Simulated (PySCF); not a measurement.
Al(H)(Cl)2(HOMe) (CH₅AlCl₂O), SMILES CO.[Cl][AlH][Cl] (of its parts, which are bonded in the computed structure), neutral, multiplicity 1.

Geometry optimised at B3LYP-D3(BJ)/def2-SVP. The structure was generated by enumeration; whether it is a known compound was not checked.

Computed with TDDFT-PBE/def2-SVPD in PySCF 2.14.0.

Vertical excitations. 

```tsv
state	energy (eV)	λ (nm)	f	main pairs
S1	5.96	208	0.016	HOMO→LUMO 95 %
S2	6.05	205	0.009	HOMO−1→LUMO 95 %
S3	6.31	197	0.004	HOMO−2→LUMO 98 %
S4	6.63	187	0.061	HOMO−3→LUMO 94 %
S5	6.83	182	0.019	HOMO→LUMO+1 66 %, HOMO→LUMO+2 24 %
S6	6.91	179	0.017	HOMO−4→LUMO 34 %, HOMO→LUMO+2 24 %, HOMO−1→LUMO+1 20 %, HOMO→LUMO+1 13 %
S7	6.93	179	0.029	HOMO−1→LUMO+1 51 %, HOMO→LUMO+2 36 %
S8	6.94	179	0.005	HOMO−4→LUMO 64 %, HOMO→LUMO+2 11 %, HOMO−1→LUMO+1 10 %
S9	7.06	175	0.035	HOMO−1→LUMO+2 84 %
S10	7.18	173	0.034	HOMO−2→LUMO+1 83 %
T1	5.83	213	0	HOMO→LUMO 98 %
T2	5.99	207	0	HOMO−1→LUMO 99 %
T3	6.20	200	0	HOMO−2→LUMO 99 %
T4	6.40	194	0	HOMO−3→LUMO 97 %
```
Triplets are in the Tamm–Dancoff approximation, which puts them higher than full response would, so one can lie above its singlet here.
